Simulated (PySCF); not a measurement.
# Static response to an electric field

Species: C7H7N.
SMILES with atom numbers: `[CH2:1]=[CH:2][c:3]1[cH:4][cH:5][cH:6][cH:7][n:8]1` (hydrogens: H9, H10 on C1; H11 on C2; H12 on C4; H13 on C5; H14 on C6; H15 on C7)

Structure used (GFN2-xTB), in Å, numbered top down from 1:
```
atom  x, y, z in Å
C1     2.785    0.107    0.400
C2     1.772   -0.680    0.061
C3     0.388   -0.225   -0.007
C4    -0.633   -1.108   -0.369
C5    -1.935   -0.645   -0.425
C6    -2.185    0.684   -0.119
C7    -1.105    1.484    0.229
N8     0.137    1.052    0.284
H9     2.611    1.141    0.643
H10    3.800   -0.251    0.443
H11    1.932   -1.722   -0.186
H12   -0.402   -2.138   -0.601
H13   -2.742   -1.308   -0.702
H14   -3.185    1.087   -0.148
H15   -1.244    2.530    0.476
```

Level: CAM-B3LYP/def2-SVPD (PySCF), static field, nuclei fixed, core orbitals frozen in the response. The polarisability tensor in these axes (au):

```
x   126.98  -1.88   9.68
y    -1.88  87.43   9.02
z     9.68   9.02  54.73
```

Question: Diagonalise the tensor; give its mean and Δα, where Δα² is half the sum of the squared differences of the eigenvalues.

Answer: Principal values 51.13, 89.74 and 128.27 au; mean 89.71 au = 13.29 Å³ = 14.79 × 10⁻⁴⁰ C²·m²/J; Δα = 66.81 au (74 % of the mean).

Question: What is the dipole moment, and where does it point?

Answer: (-1.38, -1.18, -0.48) D, 1.88 D in size, pointing from the negative to the positive side. Measured along this direction, the outermost atoms are H9 and H10 at the negative end and H13 at the positive end.

Question: Orientational against electronic polarisability at 500 K (dilute gas, rigid molecules)?

Answer: In Gaussian units μ²/3kT = 17.01 Å³ against 13.29 Å³, a ratio of 1.28; the Debye molar polarisation (4π/3)N_A(α + μ²/3kT) is 76.4 cm³/mol, leaving out the vibrational part.

Question: Find the Langevin capture rate constant for NO+ (29.998 u) meeting this molecule (105.058 u), k = 2.342 × 10⁻⁹ cm³/s × √(α in Å³ / reduced mass in u).

Answer: The reduced mass is 23.33 u, so k = 1.77 × 10⁻⁹ cm³/s. The formula leaves out the permanent dipole, which adds to the capture rate.

Question: Refractivity n − 1 of an ideal gas of it at 298.15 K and 1 atm, from the electronic α?

Answer: N = p/kT = 2.4615 × 10¹⁹ cm⁻³, so n − 1 = 2π × N × 13.29 × 10⁻²⁴ cm³ = 2056 × 10⁻⁶ at long wavelengths, for an ideal gas.

Question: What depolarisation ratio follows for Rayleigh scattering of linearly polarised light, taking the static tensor?

Answer: ρ = 3Δα²/(45ᾱ² + 4Δα²) = 13388.8/(362194 + 17851.7) = 0.0352.

Geometry: GFN2-xTB, one conformer, isolated molecule.

Time and hardware: the TDDFT CAM-B3LYP/def2-SVPD run behind this (15 atoms in its input) took 44 s of wall time on one thread (processor not recorded).
